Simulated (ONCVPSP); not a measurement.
## Building the ONCV potential for Po (Z = 84) (LDA (Perdew-Zunger), scalar-relativistic).

The input file (ONCVPSP 4.0.1):

```
# ATOM AND REFERENCE CONFIGURATION
# atsym  z   nc   nv     iexc    psfile
  Po 84.00   13    2        3      upf
#
#   n    l    f
    1    0    2.00
    2    0    2.00
    2    1    6.00
    3    0    2.00
    3    1    6.00
    3    2   10.00
    4    0    2.00
    4    1    6.00
    4    2   10.00
    4    3   14.00
    5    0    2.00
    5    1    6.00
    5    2   10.00
    6    0    2.00
    6    1    4.00
#
# PSEUDOPOTENTIAL AND OPTIMIZATION
# lmax
    2
#
#   l,   rc,      ep,       ncon, nbas, qcut
    0    1.40    0.00    4    8    4.20
    1    1.80    0.00    3    8    4.60
    2    1.80    0.03    3    8    5.20
#
# LOCAL POTENTIAL
# lloc, lpopt,  rc(5),   dvloc0
    4    5    0.90    1.00
#
# VANDERBILT-KLEINMAN-BYLANDER PROJECTORs
# l, nproj, debl
    0    2    1.30
    1    2    3.20
    2    2    2.40
#
# MODEL CORE CHARGE
# icmod, fcfact, rcfact
    3    4.25    1.10
#
# LOG DERIVATIVE ANALYSIS
# epsh1, epsh2, depsh
   -2.00    5.00    0.02
#
# OUTPUT GRID
# rlmax, drl
    6.00    0.01
#
# TEST CONFIGURATIONS
# ncnf
    4
# nvcnf
#   n    l    f
    2
    6    0    2.00
    6    1    3.00
#
    2
    6    0    2.00
    6    1    2.00
#
    2
    6    0    2.00
    6    1    1.00
#
    2
    6    0    0.00
    6    1    6.00
#
```

Command:

```bash
oncvpsp.x < Po.dat > Po.out
```

Resulting log (shortened: citation, most of the input echo, consistency checks and plot data are left out):

```
ONCVPSP  (Optimized Norm-Conservinng Vanderbilt PSeudopotential)
scalar-relativistic version 4.0.1

#   n    l    f        energy (Ha)
    1    0    2.00    -3.4257080E+03
    2    0    2.00    -6.1832310E+02
    2    1    6.00    -5.2748920E+02
    3    0    2.00    -1.5005433E+02
    3    1    6.00    -1.2420664E+02
    3    2   10.00    -9.8647011E+01
    4    0    2.00    -3.4868798E+01
    4    1    6.00    -2.6402229E+01
    4    2   10.00    -1.6859238E+01
    4    3   14.00    -6.3755496E+00
    5    0    2.00    -6.3254808E+00
    5    1    6.00    -3.9053530E+00
    5    2   10.00    -1.2248660E+00
    6    0    2.00    -6.3200077E-01
    6    1    4.00    -2.1375687E-01

Reference configufation results
  iterations    22
  all-electron total energy (Ha)   -2.21810132D+04

Begin loop to  construct optimized pseudo wave functions
and semi-local pseudopoentials for all angular momenta

   Wellstate for l =  0  n =  7
     eigenvalue =   0.6680
     asymptotic potential =   1.1680
     half-point radius =  3.6288

Calculating optimized projector #   1

 for l=   0

    Fraction of norm inside rc  0.144915
    Optimizing pswf for qcut=   4.21 a_B^-1,  ecut=   8.85 Ha

optimize: ERROR ps0norm > uunorm, code will stop
```

The run stopped because the continuity conditions at rc already need more norm inside rc than the all-electron wave has, so norm conservation cannot be met.

The run took about 0.29 s on one core of a shared server CPU.
